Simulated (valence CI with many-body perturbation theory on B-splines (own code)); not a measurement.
# E1 line list for Ds¹⁰³⁺

Level of theory: valence CI with perturbative core correlation (CI+MBPT): five valence electrons over a frozen Dirac-Fock core [He], a basis of 11 s, 11 p, 10 d, 8 f, 5 g, 2 h functions for each j, with the one-electron correlation potential Σ1, the two-electron term Σ2, the three-electron term Σ3, Breit, model QED; selected CI, second order for the rest, scaled by the run's own slope (own B-spline code, finite nucleus).

The last digits are not significant, and no measured levels were compared; by estimate large intervals hold to a few tenths of a per cent, small ones and those within an open d or f shell to about a per cent. Among the levels kept, up to 5000 cm⁻¹ of a level comes from second order outside the variational space, and about a tenth of that is noise between levels of different J, which matters for small intervals.

Lines 1 to 50 of 600 in falling wavelength, among levels below 2641.0 Ry, chosen from the strongest by gf and those to the six lowest levels. Wavelengths and rates use the calculated energies. Electric multipoles are in the length gauge, E1 and E2 with the static RPA response of the core. Weak lines are less certain than strong ones. Lines between different terms over intervals too small for the method are left out, as are lines whose strength nearly cancels. The highest levels of a list are the least certain.

Levels are named by their leading jj configuration (3d3/2^4 stands for four electrons in 3d with j = 3/2), which in mixed levels can hold well under half, so a name can repeat and another be missing. Letters in brackets count levels of one name in rising energy.

| λ vac (Å) | Upper | Lower | A (s⁻¹) | S (a.u.) with core polarisation | S without |
| --- | --- | --- | --- | --- | --- |
| 1015 | (2s^2 2p1/2^2 7p1/2) J=1/2 | (2s^2 2p1/2^2 7s) J=1/2 | 2.52e+08 | 2.60e-01 | 2.60e-01 |
| 929.7 | (2s^2 2p1/2^2 6h11/2) J=11/2 | (2s^2 2p1/2^2 6g9/2) J=9/2 | 9.34e+07 | 4.45e-01 | 4.45e-01 |
| 892.0 | (2s^2 2p1/2^2 6d3/2) J=3/2 | (2s^2 2p1/2^2 6p3/2) J=3/2 | 4.15e+07 | 5.82e-02 | 5.82e-02 |
| 623.5 | (2s^2 2p1/2^2 6p1/2) J=1/2 | (2s^2 2p1/2^2 6s) J=1/2 | 5.63e+08 | 1.35e-01 | 1.35e-01 |
| 609.9 | (2s^2 2p1/2^2 6h9/2) J=9/2 | (2s^2 2p1/2^2 6g7/2) J=7/2 | 3.23e+08 | 3.62e-01 | 3.62e-01 |
| 591.5 | (2s^2 2p1/2^2 6g9/2) J=9/2 | (2s^2 2p1/2^2 6f7/2) J=7/2 | 6.42e+08 | 6.56e-01 | 6.56e-01 |
| 501.1 | (2s^2 2p1/2^2 5d3/2) J=3/2 | (2s^2 2p1/2^2 5p3/2) J=3/2 | 1.05e+08 | 2.61e-02 | 2.61e-02 |
| 347.2 | (2s^2 2p1/2^2 6g7/2) J=7/2 | (2s^2 2p1/2^2 6f5/2) J=5/2 | 3.05e+09 | 5.04e-01 | 5.04e-01 |
| 346.7 | (2s^2 2p1/2^2 5p1/2) J=1/2 | (2s^2 2p1/2^2 5s) J=1/2 | 1.48e+09 | 6.08e-02 | 6.08e-02 |
| 324.7 | (2s^2 2p1/2^2 5g9/2) J=9/2 | (2s^2 2p1/2^2 5f7/2) J=7/2 | 1.17e+09 | 1.97e-01 | 1.97e-01 |
| 300.7 | (2s^2 2p1/2^2 6f7/2) J=7/2 | (2s^2 2p1/2^2 6d5/2) J=5/2 | 6.30e+09 | 6.77e-01 | 6.77e-01 |
| 249.3 | (2s^2 2p1/2^2 4d3/2) J=3/2 | (2s^2 2p1/2^2 4p3/2) J=3/2 | 2.75e+08 | 8.40e-03 | 8.40e-03 |
| 205.2 | (2s^2 2p1/2^2 5g7/2) J=7/2 | (2s^2 2p1/2^2 5f5/2) J=5/2 | 4.59e+09 | 1.57e-01 | 1.57e-01 |
| 180.6 | (2s^2 2p1/2^2 5f7/2) J=7/2 | (2s^2 2p1/2^2 5d5/2) J=5/2 | 1.15e+10 | 2.67e-01 | 2.67e-01 |
| 171.1 | (2s^2 2p1/2^2 4p1/2) J=1/2 | (2s^2 2p1/2^2 4s) J=1/2 | 4.57e+09 | 2.26e-02 | 2.26e-02 |
| 151.2 | (2s 2p1/2^2 2p3/2 3d5/2) J=7/2 [b] | (2s^2 2p1/2^2 5g9/2) J=9/2 | 3.06e+08 | 4.18e-03 | 4.18e-03 |
| 146.2 | (2s^2 2p1/2^2 6f5/2) J=5/2 | (2s^2 2p1/2^2 6d3/2) J=3/2 | 5.08e+10 | 4.70e-01 | 4.70e-01 |
| 134.0 | (2s^2 2p1/2^2 6d5/2) J=5/2 | (2s^2 2p1/2^2 6p3/2) J=3/2 | 7.67e+10 | 5.47e-01 | 5.47e-01 |
| 90.48 | (2s^2 2p1/2^2 4f7/2) J=7/2 | (2s^2 2p1/2^2 4d5/2) J=5/2 | 2.66e+10 | 7.78e-02 | 7.78e-02 |
| 85.89 | (2s 2p1/2^2 2p3/2 3p1/2) J=5/2 | (2s 2p1/2^2 2p3/2 3s) J=3/2 [a] | 4.42e+09 | 8.29e-03 | 8.29e-03 |
| 83.95 | (2s^2 2p1/2^2 5f5/2) J=5/2 | (2s^2 2p1/2^2 5d3/2) J=3/2 | 1.10e+11 | 1.92e-01 | 1.92e-01 |
| 77.69 | (2s 2p1/2^2 2p3/2 3p1/2) J=1/2 | (2s 2p1/2^2 2p3/2 3s) J=3/2 [b] | 9.59e+09 | 4.44e-03 | 4.44e-03 |
| 77.26 | (2s 2p1/2^2 2p3/2 3d3/2) J=5/2 [b] | (2s 2p1/2^2 2p3/2 3p3/2) J=5/2 [b] | 1.95e+09 | 2.67e-03 | 2.67e-03 |
| 77.21 | (2s^2 2p1/2 2p3/2 3p1/2) J=5/2 | (2s^2 2p1/2 2p3/2 3s) J=3/2 [b] | 6.45e+09 | 8.80e-03 | 8.80e-03 |
| 77.20 | (2s 2p1/2^2 2p3/2 3p1/2) J=3/2 [b] | (2s 2p1/2^2 2p3/2 3s) J=3/2 [b] | 5.96e+09 | 5.42e-03 | 5.42e-03 |
| 77.05 | (2s^2 2p1/2^2 5d5/2) J=5/2 | (2s^2 2p1/2^2 5p3/2) J=3/2 | 1.83e+11 | 2.48e-01 | 2.48e-01 |
| 75.33 | (2s^2 2p1/2 2p3/2 3p1/2) J=3/2 [a] | (2s^2 2p1/2 2p3/2 3s) J=1/2 | 4.05e+09 | 3.42e-03 | 3.42e-03 |
| 72.18 | (2s^2 2p1/2 2p3/2 3p1/2) J=3/2 [a] | (2s^2 2p1/2 2p3/2 3s) J=5/2 | 3.94e+09 | 2.93e-03 | 2.93e-03 |
| 71.32 | (2s^2 2p1/2 2p3/2 3d3/2) J=7/2 | (2s^2 2p1/2 2p3/2 3p3/2) J=7/2 | 2.37e+09 | 3.40e-03 | 3.40e-03 |
| 70.28 | (2s^2 2p1/2 2p3/2 3p1/2) J=5/2 | (2s^2 2p1/2 2p3/2 3s) J=5/2 | 7.79e+09 | 8.01e-03 | 8.01e-03 |
| 69.51 | (2s 2p1/2^2 2p3/2 3d3/2) J=7/2 | (2s 2p1/2^2 2p3/2 3p3/2) J=7/2 | 2.73e+09 | 3.62e-03 | 3.62e-03 |
| 68.99 | (2s^2 2p1/2 2p3/2 3p1/2) J=1/2 | (2s^2 2p1/2 2p3/2 3s) J=3/2 [a] | 1.51e+10 | 4.88e-03 | 4.88e-03 |
| 68.13 | (2s^2 2p1/2 2p3/2 3p1/2) J=3/2 [a] | (2s^2 2p1/2 2p3/2 3s) J=3/2 [a] | 7.77e+09 | 4.85e-03 | 4.85e-03 |
| 66.48 | (2s 2p1/2^2 2p3/2 3p1/2) J=3/2 [b] | (2s 2p1/2^2 2p3/2 3s) J=1/2 | 9.22e+09 | 5.35e-03 | 5.35e-03 |
| 65.65 | (2s 2p1/2^2 2p3/2 3d5/2) J=7/2 [b] | (2s^2 2p1/2^2 5d5/2) J=5/2 | 5.90e+09 | 6.59e-03 | 6.59e-03 |
| 65.28 | (2s^2 2p1/2^2 3p1/2) J=1/2 | (2s^2 2p1/2^2 3s) J=1/2 | 2.15e+10 | 5.91e-03 | 5.91e-03 |
| 62.13 | (2s 2p1/2^2 2p3/2 3p1/2) J=5/2 | (2s 2p1/2^2 2p3/2 3s) J=5/2 | 1.22e+10 | 8.69e-03 | 8.69e-03 |
| 62.11 | (2s^2 2p1/2 2p3/2 3d3/2) J=5/2 [b] | (2s^2 2p1/2 2p3/2 3p3/2) J=5/2 [a] | 2.52e+09 | 1.79e-03 | 1.79e-03 |
| 59.84 | (2s 2p1/2^2 2p3/2 3p1/2) J=3/2 [a] | (2s 2p1/2^2 2p3/2 3s) J=5/2 | 2.27e+10 | 9.62e-03 | 9.62e-03 |
| 45.35 | (2s^2 2p1/2 2p3/2 3p1/2) J=3/2 [b] | (2s^2 2p1/2 2p3/2 3s) J=3/2 [b] | 1.38e+10 | 2.53e-03 | 2.53e-03 |
| 43.97 | (2s^2 2p1/2^2 4f5/2) J=5/2 | (2s^2 2p1/2^2 4d3/2) J=3/2 | 2.13e+11 | 5.36e-02 | 5.36e-02 |
| 43.96 | (2s^2 2p1/2 2p3/2 3p1/2) J=3/2 [b] | (2s^2 2p1/2 2p3/2 3s) J=1/2 | 1.12e+10 | 1.88e-03 | 1.88e-03 |
| 42.87 | (2s^2 2p1/2 2p3/2 3p1/2) J=3/2 [b] | (2s^2 2p1/2 2p3/2 3s) J=5/2 | 4.41e+10 | 6.86e-03 | 6.86e-03 |
| 41.68 | (2s^2 2p1/2^2 4d5/2) J=5/2 | (2s 2p1/2^2 2p3/2 3s) J=3/2 [b] | 1.26e+10 | 2.69e-03 | 2.69e-03 |
| 41.41 | (2s^2 2p1/2 2p3/2 3p1/2) J=3/2 [b] | (2s^2 2p1/2 2p3/2 3s) J=3/2 [a] | 1.15e+10 | 1.61e-03 | 1.61e-03 |
| 39.84 | (2s^2 2p1/2^2 4d5/2) J=5/2 | (2s^2 2p1/2^2 4p3/2) J=3/2 | 4.51e+11 | 8.44e-02 | 8.44e-02 |
| 34.24 | (2s^2 2p1/2^2 6d3/2) J=3/2 | (2s^2 2p1/2^2 6p1/2) J=1/2 | 3.41e+12 | 2.71e-01 | 2.71e-01 |
| 33.68 | (2s^2 2p1/2^2 6p3/2) J=3/2 | (2s^2 2p1/2^2 6s) J=1/2 | 3.62e+12 | 2.73e-01 | 2.73e-01 |
| 27.80 | (2s^2 2p1/2^2 4d5/2) J=5/2 | (2s 2p1/2^2 2p3/2 3s) J=3/2 [a] | 4.13e+10 | 2.63e-03 | 2.63e-03 |
| 27.05 | (2s 2p1/2^2 2p3/2 3p1/2) J=5/2 | (2s^2 2p1/2 2p3/2 3p1/2) J=3/2 [b] | 1.78e+10 | 1.04e-03 | 1.04e-03 |

Timing: the run behind this needed 87 s of wall time on one thread of Arm Neoverse V1. The host was shared with other jobs.
